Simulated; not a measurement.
## Molecular dynamics of CH9ClSi2

The input (input.yaml):

```yaml
crystal:
  periodic: [false, false, false]
  atoms:
    - { symbol: Si, position_ang: [-0.0375, -0.7296, -0.4179] }
    - { symbol: Cl, position_ang: [2.326, -0.6815, 0.3788] }
    - { symbol: H, position_ang: [0.5531, -1.6045, -1.4203] }
    - { symbol: H, position_ang: [-1.397, -0.5404, -1.0188] }
    - { symbol: C, position_ang: [-0.4726, -1.3308, 1.3281] }
    - { symbol: H, position_ang: [1.1622, 0.5451, -0.105] }
    - { symbol: Si, position_ang: [0.0155, 1.8406, -0.8143] }
    - { symbol: H, position_ang: [0.0735, -2.2386, 1.5589] }
    - { symbol: H, position_ang: [-1.5311, -1.5479, 1.419] }
    - { symbol: H, position_ang: [-0.2092, -0.6011, 2.0866] }
    - { symbol: H, position_ang: [-1.4014, 2.0204, -0.5207] }
    - { symbol: H, position_ang: [0.2148, 1.8842, -2.2573] }
    - { symbol: H, position_ang: [0.7038, 2.984, -0.2171] }
magnetization:
  spin_polarized: true
basis:
  gaussian: { orbitals: STO-3G }
hamiltonian:
  xc: r2scan
  dispersion: d4
md:
  timestep: 0.5
  n_steps: 150
  ensemble: nve
  temperature: 100.0
  initial_velocities: maxwell_boltzmann
  seed: 751078
```

Run as:

```bash
$ dft run input.yaml --threads 1 --pin off --max-ram 2048MiB --backend cpu --events-out ev --progress --plain --runs-dir out
```

It starts from a rough guess of a transition structure, not a stationary point.

Output, in part (warnings, step lines):

```
md step     0: t =     0.00 fs  T =   100.0 K  F+E_penalty+E_count = -29125.22303816 eV  E_kin = 0.142186 eV  conserved = -29125.08085216 eV  (26 SCF iters)
md step     1: t =     0.50 fs  T =    96.9 K  F+E_penalty+E_count = -29125.21859183 eV  E_kin = 0.137781 eV  conserved = -29125.08081088 eV  (23 SCF iters)
md step     2: t =     1.00 fs  T =    92.3 K  F+E_penalty+E_count = -29125.21201518 eV  E_kin = 0.131283 eV  conserved = -29125.08073264 eV  (24 SCF iters)
md step     3: t =     1.50 fs  T =    87.1 K  F+E_penalty+E_count = -29125.20452896 eV  E_kin = 0.123894 eV  conserved = -29125.08063512 eV  (24 SCF iters)
md step     4: t =     2.00 fs  T =    82.4 K  F+E_penalty+E_count = -29125.19768363 eV  E_kin = 0.117149 eV  conserved = -29125.08053455 eV  (24 SCF iters)
md step     5: t =     2.50 fs  T =    79.2 K  F+E_penalty+E_count = -29125.19308421 eV  E_kin = 0.112637 eV  conserved = -29125.08044711 eV  (24 SCF iters)
md step     6: t =     3.00 fs  T =    78.6 K  F+E_penalty+E_count = -29125.19212732 eV  E_kin = 0.111740 eV  conserved = -29125.08038746 eV  (24 SCF iters)
md step     7: t =     3.50 fs  T =    81.2 K  F+E_penalty+E_count = -29125.19576610 eV  E_kin = 0.115398 eV  conserved = -29125.08036793 eV  (23 SCF iters)
[... lines left out ...]
Error: SIGTERM received: run cancelled behind 802 evaluations of the mean field
```

The steps, from the saved trajectory:

```csv
time (fs),T (K),potential energy less start (eV),conserved less start (meV/atom)
0.0,100,0.000,0.00
1.5,87,0.019,0.02
3.0,79,0.031,0.04
4.5,96,0.006,0.03
6.0,134,-0.048,0.01
7.5,169,-0.098,0.01
9.0,207,-0.151,0.02
10.5,259,-0.226,0.00
12.0,310,-0.299,-0.01
13.5,355,-0.362,0.04
15.0,445,-0.490,0.06
16.5,600,-0.711,-0.01
18.0,748,-0.922,-0.04
19.5,849,-1.064,0.00
21.0,952,-1.211,0.04
22.5,1098,-1.419,-0.03
24.0,1219,-1.592,-0.08
25.5,1273,-1.668,0.02
27.0,1352,-1.780,0.00
28.5,1440,-1.907,-0.09
30.0,1449,-1.919,-0.03
31.5,1427,-1.887,0.01
33.0,1434,-1.897,0.01
34.5,1463,-1.939,-0.05
36.0,1451,-1.921,-0.05
37.5,1405,-1.856,0.04
39.0,1403,-1.854,-0.03
40.5,1391,-1.836,-0.04
42.0,1352,-1.781,0.01
43.5,1337,-1.758,0.04
45.0,1378,-1.818,0.00
46.5,1434,-1.898,-0.06
48.0,1447,-1.914,0.02
49.5,1485,-1.970,0.00
51.0,1530,-2.033,-0.07
```

The calculation hadn't finished when its time ran out. The conserved energy stayed within 0.089 meV per atom of its start (net change -0.027 meV per atom), so the integration is sound. The system heated up, since it started high on the potential surface and ran downhill. The run was cut off by its time limit. A run of 0.052 ps of so small a system gives no equilibrium averages. The orbitals stay closed-shell, which can raise the energy where a bond breaks towards radicals; this wasn't checked here. Limits of this set-up: minimal basis.

The step under study would form Si1–Si7, Cl2–H6 and break Si1–Cl2, H6–Si7. These pairs go: Si1–Si7 2.60 → 2.23 Å, Cl2–H6 1.76 → 1.38 Å, Si1–Cl2 2.49 → 3.76 Å, H6–Si7 1.87 → 3.98 Å. In the last frame they stand as after the step (other bonds may differ from the relaxed reactants and products). It ends as CH8Si2 + ClH. Pairs count as bonded within 1.25 times the sum of covalent radii (0.12 Å more for H–H).

Last frame:

```xyz
13
Properties=species:S:1:pos:R:3
Si -0.778 -0.595 -0.645
Cl 2.781 -0.533 0.563
H 0.164 -1.211 -1.551
H -2.121 -0.777 -1.218
C -0.441 -1.199 1.077
H 3.724 0.468 0.405
Si 0.040 1.478 -0.718
H 0.157 -2.113 1.105
H -1.340 -1.302 1.694
H 0.122 -0.398 1.568
H -0.620 2.613 -0.176
H 0.294 1.751 -2.142
H 1.337 1.445 -0.016
```

The run took 24 min on 1 CPU thread of a shared host.
